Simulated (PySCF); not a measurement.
BI2, charge +1, singlet, at a GFN2-xTB geometry (a state made from the parent by changing its charge) (core potentials on I). Base run: MN15/def2-SVP run with PySCF.

Here is a job for PySCF.
```python
from pyscf import gto, scf, dft

mol = gto.M(
    atom='''
I    -0.00000000   -0.00000000   -1.97677716
B     0.00000000    0.00000000    0.00000000
I     0.00000000    0.00000000    1.97677716
''',
    basis='def2-svp',
    ecp={'I': 'def2-svp'},
    charge=1,
    verbose=4,
)

mf = dft.RKS(mol)
mf.xc = 'mn15'
mf.kernel()
```

The base run was repeated with changes; each row names its change, and settings that it needs were set with it.

```json
[
 {"change": "base", "ΔE vs base (mEh)": "0.000", "grid points": "57968", "electrons on the grid": "54.00000"},
 {"change": "grids.level = 1", "ΔE vs base (mEh)": "0.001", "grid points": "21232", "electrons on the grid": "54.00000"},
 {"change": "grids.radi_method = mura_knowles", "ΔE vs base (mEh)": "0.000", "grid points": "51232", "electrons on the grid": "54.00000"},
 {"change": "grids.prune = off", "ΔE vs base (mEh)": "0.000", "grid points": "105112", "electrons on the grid": "54.00000"},
 {"change": "grids.level = 4", "ΔE vs base (mEh)": "-0.003", "grid points": "91280", "electrons on the grid": "54.00000"},
 {"change": "grids.radi_method = gauss_chebyshev", "ΔE vs base (mEh)": "-0.002", "grid points": "55232", "electrons on the grid": "54.00000"},
 {"change": "grids.level = 0", "ΔE vs base (mEh)": "-5.144", "grid points": "6752", "electrons on the grid": "53.99937"},
 {"change": "grids.level = 7", "ΔE vs base (mEh)": "-0.003", "grid points": "266344", "electrons on the grid": "54.00000"},
 {"change": "grids.atom_grid = (75, 302)", "ΔE vs base (mEh)": "0.000", "grid points": "40272", "electrons on the grid": "53.99999"},
 {"change": "grids.atom_grid = (30, 110)", "ΔE vs base (mEh)": "-15.295", "grid points": "7296", "electrons on the grid": "54.00000"},
 {"change": "grids.becke_scheme = stratmann", "ΔE vs base (mEh)": "-0.006", "grid points": "57968", "electrons on the grid": "54.00000"}
]
```
